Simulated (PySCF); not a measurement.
# ²⁹Si chemical shifts

PySCF 2.14.0 with density-fitted response routines calculation with structure optimised with GFN2-xTB and σ from GIAO-PBE0/pcSseg-1; non-relativistic Hamiltonian, single conformer, averaged over atoms made equivalent by symmetry, fast rotation or ring inversion, no solvent.

Shieldings were converted by a linear fit to measured shifts: ²⁹Si: δ = 279.94 − 0.822σ (rms 8.9 ppm, 72 shifts, 25.8 ppm with the 6 outliers that the fit left out vs TMS, solution or neat liquid). Occasional misses reach two or three times the rms, and more in compound classes unlike the fitted ones.

(1) Give the ²⁹Si shifts of `C=C(F)C[SiH2]C`, `C=C(F)C[SiH2]CCC#N`.

(2) Order these by ²⁹Si shift, lowest first.
A. C/C(=C(\[SiH3])CF)C(C)C
B. C#CC(=O)O[Si@H](C)C(=O)O
C. N#C[C@@H]1CC[SiH2][C@H]1CF
D. [H]/N=C\[SiH2]c1ccncc1
E. CCN(C)[C@H]1C=N[SiH2]C1
F. CCC(=C[SiH2]CF)CC

## Answers

(1) 
```csv
compound,environment,δ (ppm)
C=C(F)C[SiH2]C,"silicon bonded to 2 C, 2 H",-37.1
C=C(F)C[SiH2]CCC#N,"silicon bonded to 2 C, 2 H",-31.6
```

(2) A (-67.4 ppm, silicon bonded to C, 3 H), F (-59.1 ppm, silicon bonded to 2 C, 2 H), D (-50.7 ppm, silicon bonded to 2 C, 2 H), C (-34.9 ppm, silicon bonded to 2 C, 2 H, in a 5-membered ring), B (-21.6 ppm, silicon bonded to 2 C, O, H), E (-7.1 ppm, silicon bonded to C, N, 2 H, in a 5-membered ring).

Timing: 8 timed runs behind this (PBE0/pcSseg-1 NMR shielding; inputs of 15 to 24 atoms) needed 18 s to 2 min of wall time each (median 70 s), on one thread of various Arm Neoverse processors. The hosts were shared with other jobs, which can slow a run.
